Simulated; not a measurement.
Calculated with an electronic-structure code (gas phase, PBE0-D4/def2-TZVP geometries, no zero-point term in ΔE). CBS: MP2 limit from def2 TZ/QZ plus the TZ coupled-cluster correction, frozen cores. This one scheme is used for every species. Functionals use def2-TZVPP. B3LYP here is the variant with VWN-RPA as its local correlation; programs differ in this. For Ge outer-core shells are correlated without core-valence functions, which leaves a few kJ/mol of doubt a bond. Scalar relativity is left out up to krypton. One conformer a species, not always the lowest.

Reaction (silylene loss): `[CH3][Ge][O][SiH3]` → `[CH3][Ge][OH]` + `[SiH2]`

```
             level  ΔE (eV)  difference from CCSD(T)/CBS
         r2SCAN-D4     3.63                         0.16
            B97M-V     3.42                        -0.05
           PBE0-D4     3.49                         0.02
          B3LYP-D4     3.43                        -0.04
        r2SCAN0-D4     3.68                         0.21
      CAM-B3LYP-D4     3.53                         0.06
           ωB97X-V     3.55                         0.08
          PBE-QIDH     3.62                         0.15
             BHLYP     3.50                         0.03
RPA@PBE/def2-TZVPP     3.21                        -0.26
     CCSD/def2-SVP     3.25                        -0.22
  CCSD(T)/def2-SVP     3.27                        -0.20
     HF/def2-TZVPP     3.47                         0.00
   CCSD/def2-TZVPP     3.38                        -0.09
SCS-MP2/def2-QZVPP     3.59                         0.12
    CCSD/CBS(def2)     3.45                        -0.02
       CCSD(T)/CBS     3.47                            0
```

Largest T1 diagnostic among the species: 0.014.

At CCSD(T), def2-SVP lies −0.19 eV from the extrapolated value and def2-TZVPP −0.07 eV. The D4 term adds +0.13 eV with B3LYP and +0.07 eV with PBE0; it sums over pairs of atoms, weighted by their polarisabilities, and B3LYP, whose exchange is more repulsive, gets the larger term. From r2SCAN to r2SCAN0 (25 % exact exchange), in def2-TZVPP and without D4, ΔE moves by +0.04 eV.

CCSD(T)/CBS has its own doubt, a few kJ/mol and more with outer-core shells, so smaller differences from it don't rank the levels.

Wall times of runs on species here (3 to 10 atoms): CCSD(T)/def2-TZVPP single point (3 runs), 0.35 to 5.5 s each on 2 threads, plus one NVIDIA H100 GPU for 2 of the runs; CAM-B3LYP-D4/def2-TZVPP single point (3 runs), 0.3 to 11 s each on 2 threads; CCSD(T)/def2-QZVPP single point (2 runs), 2.1 to 9 s each on 2 threads, plus one NVIDIA H100 GPU for one of the runs; CCSD(T)/def2-SVP single point (3 runs), 0.15 to 15 s each on 2 threads; MP2/def2-QZVPP single point, 11 s on one NVIDIA H100 GPU, with 2 threads; PBE0-D4/def2-TZVP vibrational analysis (3 runs), 0.9 s to 7.9 min each on 2 threads. The processor wasn't recorded. Some GPUs were shared, so the times are rough. The program was a development build.
